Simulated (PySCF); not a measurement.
Correlation energy of Po (polonium, neutral)

[Xe] 4f14 5d10 6s2 6p3 7s1, high-spin 5S determinant (an excited configuration). All numbers are calculated (PySCF 2.14, scalar relativity by spin-free X2C-1e, in aug-cc-pwCVTZ-DK3 (11s10p8d5f1g, 125 functions)). Frozen: [Kr] 4d10 4f14; 24 electrons correlated.

MP2 pair energies summed by pair of shells (mhartree):

```tsv
pair	energy	share (%)
5d-5d	-284.51	39.7
5p-5d	-111.38	15.5
5d-6s	-83.79	11.7
5d-6p	-73.47	10.3
6s-6p	-35.35	4.9
5p-5p	-31.64	4.4
5s-5d	-19.86	2.8
5s-5p	-14.48	2.0
5p-6s	-11.90	1.7
6p-6p	-11.63	1.6
6p-7s	-8.20	1.1
6s-6s	-7.75	1.1
5p-6p	-7.60	1.1
5d-7s	-6.03	0.8
6s-7s	-3.86	0.5
5s-5s	-2.65	0.4
5s-6s	-1.17	0.2
5s-6p	-0.83	0.1
5p-7s	-0.59	0.1
5s-7s	-0.06	0.0
```

Total MP2 correlation energy: -716.76 mhartree.

Same-spin part -262.13 and opposite-spin part -454.63 mhartree; SCS-MP2 scales them by 1/3 and 6/5 to -632.93 mhartree.

Spin-orbit coupling is strong in this species, so the high-spin LS determinant is a model state.
